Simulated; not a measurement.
## Nudged elastic band run: Ge3H10S

The input (input.yaml):

```yaml
crystal:
  periodic: [false, false, false]
  atoms:
    - { symbol: Ge, position_ang: [-0.134762, -0.246365, -0.138843] }
    - { symbol: H, position_ang: [-0.209397, -0.399272, 1.408335] }
    - { symbol: Ge, position_ang: [2.209873, -0.301404, -0.840787] }
    - { symbol: H, position_ang: [2.515619, -1.600943, -1.636256] }
    - { symbol: H, position_ang: [2.544652, 0.912179, -1.748513] }
    - { symbol: H, position_ang: [3.163998, -0.26343, 0.385708] }
    - { symbol: Ge, position_ang: [-1.295418, 1.794259, -0.830339] }
    - { symbol: H, position_ang: [-2.576673, 1.429567, -1.632476] }
    - { symbol: H, position_ang: [-1.720278, 2.635693, 0.401741] }
    - { symbol: H, position_ang: [-0.38218, 2.659582, -1.736694] }
    - { symbol: H, position_ang: [-0.866288, -1.483624, -0.740263] }
    - { symbol: S, position_ang: [1.610465, 2.859656, 1.485222] }
    - { symbol: H, position_ang: [2.813208, 2.222295, 1.457905] }
    - { symbol: H, position_ang: [1.151679, 2.03081, 2.46256] }
basis:
  gaussian: { orbitals: def2-SVP }
hamiltonian:
  xc: pbe
neb:
  order_check: false
  images: 7
  f_tol: 0.05
  max_iterations: 60
  final_atoms:
    - { symbol: Ge, position_ang: [0.50560255, 0.7084939, -0.11652856] }
    - { symbol: H, position_ang: [0.03165004, 0.38202737, 4.26556175] }
    - { symbol: Ge, position_ang: [2.32003379, -0.16936783, -1.50549732] }
    - { symbol: H, position_ang: [1.80749253, -1.28894547, -2.45288069] }
    - { symbol: H, position_ang: [2.9305574, 0.97401456, -2.35693009] }
    - { symbol: H, position_ang: [3.43015442, -0.75978244, -0.5927712] }
    - { symbol: Ge, position_ang: [-1.22553878, 1.87026375, -1.39453131] }
    - { symbol: H, position_ang: [-1.97127673, 0.84472217, -2.29171447] }
    - { symbol: H, position_ang: [-2.24791788, 2.54385258, -0.43969173] }
    - { symbol: H, position_ang: [-0.58105268, 2.9544036, -2.29977167] }
    - { symbol: H, position_ang: [-0.12837259, -0.43006382, 0.74238427] }
    - { symbol: S, position_ang: [1.37150567, 2.28220799, 1.27860508] }
    - { symbol: H, position_ang: [2.35484982, 1.46920556, 1.76123291] }
    - { symbol: H, position_ang: [0.22681044, 0.86797109, 3.69983305] }
  initial_path:
    images:
      - { positions_ang: [[-0.134762, -0.246365, -0.138843], [-0.209397, -0.399272, 1.408335], [2.209873, -0.301404, -0.840787], [2.515619, -1.600943, -1.636256], [2.544652, 0.912179, -1.748513], [3.163998, -0.26343, 0.385708], [-1.295418, 1.794259, -0.830339], [-2.576673, 1.429567, -1.632476], [-1.720278, 2.635693, 0.401741], [-0.38218, 2.659582, -1.736694], [-0.866288, -1.483624, -0.740263], [1.610465, 2.859656, 1.485222], [2.813208, 2.222295, 1.457905], [1.151679, 2.03081, 2.46256]] }
      - { positions_ang: [[-0.09964992, -0.18626561, -0.10778657], [-0.15843848, -0.30683911, 1.52755205], [2.22578431, -0.22098277, -0.83062496], [2.57939147, -1.55944326, -1.47575907], [2.49446606, 0.87770718, -1.84950849], [3.16613173, -0.01295519, 0.34887912], [-1.25511598, 1.83419142, -0.82183504], [-2.58236545, 1.4705632, -1.51205791], [-1.57098058, 2.73581041, 0.37962423], [-0.3910961, 2.61987633, -1.81687482], [-0.82771704, -1.43009322, -0.69289565], [1.53871448, 2.64731683, 1.31951136], [2.70962048, 2.06010058, 1.49470408], [0.99575301, 1.7200162, 2.33437169]] }
      - { positions_ang: [[-0.06453785, -0.12616621, -0.07673014], [-0.10747995, -0.21440622, 1.64676909], [2.24169563, -0.14056154, -0.82046292], [2.64316394, -1.51794353, -1.31526213], [2.44428011, 0.84323537, -1.95050399], [3.16826545, 0.23751963, 0.31205025], [-1.21481396, 1.87412383, -0.81333108], [-2.58805789, 1.51155941, -1.39163983], [-1.42168316, 2.83592782, 0.35750745], [-0.4000122, 2.58017067, -1.89705565], [-0.78914608, -1.37656245, -0.6455283], [1.46696396, 2.43497767, 1.15380071], [2.60603297, 1.89790617, 1.53150316], [0.83982702, 1.4092224, 2.20618337]] }
      - { positions_ang: [[-0.02942577, -0.06606682, -0.04567371], [-0.05652143, -0.12197333, 1.76598614], [2.25760694, -0.06014031, -0.81030088], [2.70693641, -1.47644379, -1.1547652], [2.39409417, 0.80876355, -2.05149948], [3.17039918, 0.48799444, 0.27522137], [-1.17451193, 1.91405625, -0.80482712], [-2.59375034, 1.55255561, -1.27122174], [-1.27238575, 2.93604523, 0.33539068], [-0.4089283, 2.540465, -1.97723647], [-0.75057512, -1.32303167, -0.59816095], [1.39521345, 2.2226385, 0.98809007], [2.50244545, 1.73571175, 1.56830224], [0.68390103, 1.0984286, 2.07799506]] }
      - { positions_ang: [[0.0056863, -0.00596742, -0.01461728], [-0.0055629, -0.02954045, 1.88520318], [2.27351826, 0.02028091, -0.80013884], [2.77070889, -1.43494405, -0.99426826], [2.34390822, 0.77429173, -2.15249498], [3.17253291, 0.73846926, 0.2383925], [-1.13420991, 1.95398867, -0.79632317], [-2.59944278, 1.59355181, -1.15080366], [-1.12308833, 3.03616263, 0.31327391], [-0.4178444, 2.50075934, -2.05741729], [-0.71200416, -1.26950089, -0.5507936], [1.32346293, 2.01029933, 0.82237942], [2.39885794, 1.57351733, 1.60510132], [0.52797504, 0.78763479, 1.94980674]] }
      - { positions_ang: [[0.13066537, 0.17264791, -0.0400951], [0.00374033, 0.07335151, 2.48029282], [2.28514714, -0.02713127, -0.97647846], [2.5299048, -1.39844441, -1.35892137], [2.49057052, 0.82422244, -2.20360375], [3.23693829, 0.36390633, 0.03060157], [-1.15704213, 1.93305744, -0.9458752], [-2.44240127, 1.4063444, -1.43603136], [-1.40429572, 2.91308512, 0.1250325], [-0.45864647, 2.6141704, -2.11800589], [-0.56609627, -1.05964162, -0.22749913], [1.33547362, 2.0782765, 0.93643583], [2.38785591, 1.54743939, 1.64413422], [0.45268389, 0.80771887, 2.38731332]] }
      - { positions_ang: [[0.25564443, 0.35126324, -0.06557292], [0.01304357, 0.17624346, 3.07538247], [2.29677602, -0.07454346, -1.15281808], [2.28910071, -1.36194476, -1.72357448], [2.63723281, 0.87415315, -2.25471253], [3.30134366, -0.01065659, -0.17718935], [-1.17987435, 1.91212621, -1.09542724], [-2.28535976, 1.21913699, -1.72125907], [-1.6855031, 2.79000761, -0.06320891], [-0.49944854, 2.72758147, -2.17859448], [-0.42018838, -0.84978235, 0.09579533], [1.3474843, 2.14625366, 1.05049225], [2.37685388, 1.52136145, 1.68316711], [0.37739274, 0.82780294, 2.8248199]] }
      - { positions_ang: [[0.38062349, 0.52987857, -0.09105074], [0.0223468, 0.27913542, 3.67047211], [2.3084049, -0.12195564, -1.3291577], [2.04829662, -1.32544512, -2.08822758], [2.7838951, 0.92408385, -2.30582131], [3.36574904, -0.38521952, -0.38498028], [-1.20270657, 1.89119498, -1.24497928], [-2.12831824, 1.03192958, -2.00648677], [-1.96671049, 2.66693009, -0.25145032], [-0.54025061, 2.84099253, -2.23918308], [-0.27428049, -0.63992309, 0.4190898], [1.35949499, 2.21423083, 1.16454866], [2.36585185, 1.4952835, 1.72220001], [0.30210159, 0.84788701, 3.26232647]] }
      - { positions_ang: [[0.50560255, 0.7084939, -0.11652856], [0.03165004, 0.38202737, 4.26556175], [2.32003379, -0.16936783, -1.50549732], [1.80749253, -1.28894547, -2.45288069], [2.9305574, 0.97401456, -2.35693009], [3.43015442, -0.75978244, -0.5927712], [-1.22553878, 1.87026375, -1.39453131], [-1.97127673, 0.84472217, -2.29171447], [-2.24791788, 2.54385258, -0.43969173], [-0.58105268, 2.9544036, -2.29977167], [-0.12837259, -0.43006382, 0.74238427], [1.37150567, 2.28220799, 1.27860508], [2.35484982, 1.46920556, 1.76123291], [0.22681044, 0.86797109, 3.69983305]] }
```

Command:

```bash
$ dft run input.yaml --threads 4 --pin off --max-ram 5120MiB --backend cpu --events-out ev --progress --plain --runs-dir out
```

Output, in part (warnings, iteration lines, the closing report on the highest movable image, with atoms numbered from 0):

```
NEB end point (image 0): max|allowed force component| = 9.108e-3 eV/Å (the criterion of neb.relax_end_points is 1.000e-2)
NEB end point (image 8): max|allowed force component| = 2.720e-2 eV/Å (the criterion of neb.relax_end_points is 1.000e-2)
NEB iter   1: max|band force component| = 3.949e0 eV/Å  barrier→ = 3.8980 eV  barrier← = 4.0601 eV  Δτ_max = 0.2000 Å  (253 SCF iters)
NEB iter   2: max|band force component| = 1.770e0 eV/Å  barrier→ = 2.9421 eV  barrier← = 3.1042 eV  Δτ_max = 0.2000 Å  (207 SCF iters)
NEB iter   3: max|band force component| = 1.346e0 eV/Å  barrier→ = 2.1482 eV  barrier← = 2.3103 eV  Δτ_max = 0.2000 Å  (191 SCF iters)
NEB iter   4: max|band force component| = 9.637e-1 eV/Å  barrier→ = 1.5620 eV  barrier← = 1.7240 eV  Δτ_max = 0.2000 Å  (193 SCF iters)
NEB iter   5: max|band force component| = 5.806e-1 eV/Å  barrier→ = 1.7800 eV  barrier← = 1.9421 eV  Δτ_max = 0.2000 Å  (183 SCF iters)
NEB iter   6: max|band force component| = 1.057e0 eV/Å  barrier→ = 1.7715 eV  barrier← = 1.9336 eV  Δτ_max = 0.1016 Å  (185 SCF iters)
NEB iter   7: max|band force component| = 1.010e0 eV/Å  barrier→ = 1.6445 eV  barrier← = 1.8066 eV  CI = image 3  Δτ_max = 0.2000 Å  (182 SCF iters)
NEB iter   8: max|band force component| = 1.136e0 eV/Å  barrier→ = 1.7437 eV  barrier← = 1.9058 eV  CI = image 3  Δτ_max = 0.2000 Å  (172 SCF iters)
NEB iter   9: max|band force component| = 1.087e0 eV/Å  barrier→ = 1.8843 eV  barrier← = 2.0464 eV  CI = image 3  Δτ_max = 0.1986 Å  (182 SCF iters)
NEB iter  10: max|band force component| = 5.159e-1 eV/Å  barrier→ = 1.9777 eV  barrier← = 2.1397 eV  CI = image 3  Δτ_max = 0.1951 Å  (188 SCF iters)
NEB iter  11: max|band force component| = 2.977e-1 eV/Å  barrier→ = 1.9388 eV  barrier← = 2.1008 eV  CI = image 3  Δτ_max = 0.0810 Å  (182 SCF iters)
NEB iter  12: max|band force component| = 1.970e-1 eV/Å  barrier→ = 1.9262 eV  barrier← = 2.0883 eV  CI = image 3  Δτ_max = 0.1288 Å  (179 SCF iters)
NEB iter  13: max|band force component| = 1.747e-1 eV/Å  barrier→ = 1.9195 eV  barrier← = 2.0816 eV  CI = image 3  Δτ_max = 0.1540 Å  (178 SCF iters)
NEB iter  14: max|band force component| = 2.194e-1 eV/Å  barrier→ = 1.9086 eV  barrier← = 2.0706 eV  CI = image 3  Δτ_max = 0.0768 Å  (179 SCF iters)
NEB iter  15: max|band force component| = 9.211e-2 eV/Å  barrier→ = 1.8975 eV  barrier← = 2.0596 eV  CI = image 3  Δτ_max = 0.1537 Å  (179 SCF iters)
NEB iter  16: max|band force component| = 1.145e-1 eV/Å  barrier→ = 1.8849 eV  barrier← = 2.0470 eV  CI = image 3  Δτ_max = 0.0768 Å  (182 SCF iters)
NEB iter  17: max|band force component| = 9.634e-2 eV/Å  barrier→ = 1.8780 eV  barrier← = 2.0401 eV  CI = image 3  Δτ_max = 0.0769 Å  (178 SCF iters)
NEB iter  18: max|band force component| = 1.145e-1 eV/Å  barrier→ = 1.8730 eV  barrier← = 2.0351 eV  CI = image 3  Δτ_max = 0.0384 Å  (179 SCF iters)
NEB iter  19: max|band force component| = 9.920e-2 eV/Å  barrier→ = 1.8710 eV  barrier← = 2.0331 eV  CI = image 3  Δτ_max = 0.0386 Å  (178 SCF iters)
NEB iter  20: max|band force component| = 9.891e-2 eV/Å  barrier→ = 1.8695 eV  barrier← = 2.0316 eV  CI = image 3  Δτ_max = 0.0385 Å  (180 SCF iters)
NEB iter  21: max|band force component| = 5.870e-2 eV/Å  barrier→ = 1.8684 eV  barrier← = 2.0305 eV  CI = image 3  Δτ_max = 0.0385 Å  (181 SCF iters)
NEB iter  22: max|band force component| = 4.844e-2 eV/Å  barrier→ = 1.8679 eV  barrier← = 2.0299 eV  CI = image 3  Δτ_max = 0.0174 Å  (183 SCF iters)
NEB iter  23: max|band force component| = 5.542e-2 eV/Å  barrier→ = 1.8675 eV  barrier← = 2.0296 eV  CI = image 3  Δτ_max = 0.0384 Å  (29 SCF iters)
NEB iter  24: max|band force component| = 2.489e-2 eV/Å  barrier→ = 1.8673 eV  barrier← = 2.0294 eV  CI = image 3  Δτ_max = 0.0000 Å  (374 SCF iters)
Total energy: -180495.32620373 eV, -6633.0808938608 hartree
Atom 0 at     0.271762     0.275510     0.093340 Å, force     0.000696     0.007150     0.013687 eV/Å
Atom 1 at    -0.233446     0.438732     1.922126 Å, force     0.002422     0.009054    -0.003714 eV/Å
Atom 2 at     2.400177    -0.151739    -1.066741 Å, force     0.001232     0.002389    -0.005788 eV/Å
Atom 3 at     2.265612    -1.353953    -2.048949 Å, force    -0.001994    -0.000171    -0.001476 eV/Å
Atom 4 at     2.817323     1.124514    -1.839197 Å, force     0.002257     0.001232    -0.001239 eV/Å
Atom 5 at     3.490358    -0.498437    -0.018472 Å, force     0.003610    -0.002079     0.002435 eV/Å
Atom 6 at    -1.303846     1.853033    -0.905695 Å, force     0.000544     0.000687     0.003691 eV/Å
Atom 7 at    -2.390114     1.094144    -1.712924 Å, force    -0.001023    -0.003179    -0.001366 eV/Å
Atom 8 at    -1.977127     2.674365     0.221823 Å, force    -0.000276    -0.000851    -0.002055 eV/Å
Atom 9 at    -0.512838     2.798876    -1.841719 Å, force    -0.000321     0.000524    -0.001631 eV/Å
Atom 10 at    -0.375927    -1.144226     0.347718 Å, force    -0.002668    -0.002676    -0.000424 eV/Å
Atom 11 at     1.536249     2.384310     1.346228 Å, force    -0.004858    -0.006448     0.000708 eV/Å
Atom 12 at     2.503109     1.564729     1.848915 Å, force     0.000073    -0.001853     0.001066 eV/Å
Atom 13 at     0.333206     1.189146     1.950847 Å, force     0.000306    -0.003778    -0.003893 eV/Å
Dipole moment:    -0.122879    -0.296384    -0.140846 e Å
```

The forces met the threshold. The band force fell under the threshold earlier too, but the program's further tests of the path sent the band on. Neighbouring images differ by up to 1.6 eV, so the band resolves the path poorly. A vibrational analysis at the climbing image gives one clearly imaginary mode, 1178i cm⁻¹: a first-order saddle point. The orbitals stay closed-shell, which can raise the energy where a bond breaks towards radicals; this wasn't checked here.

Final band (atoms are numbered from 1 in the order of the input):

```
image  path coordinate (Å)  energy (eV)  Ge1–H2 (Å)  S12–H14 (Å)  Ge1–S12 (Å)
    0                 0.00         0.00        1.56         1.36         3.92
    1                 1.01         0.01        1.56         1.36         3.80
    2                 2.02         0.29        1.58         1.38         3.35
    3                 3.03         1.87        1.90         1.80         2.76
    4                 3.93         0.64        2.50         2.23         2.38
    5                 4.83         0.01        3.14         2.55         2.29
    6                 5.73        -0.14        3.69         2.87         2.28
    7                 6.63        -0.16        4.08         3.03         2.27
    8                 7.54        -0.16        4.42         3.03         2.27
```

The run took 5.4 min on 4 threads of Arm Neoverse V2, on a shared host, peak memory 0.29 GiB.
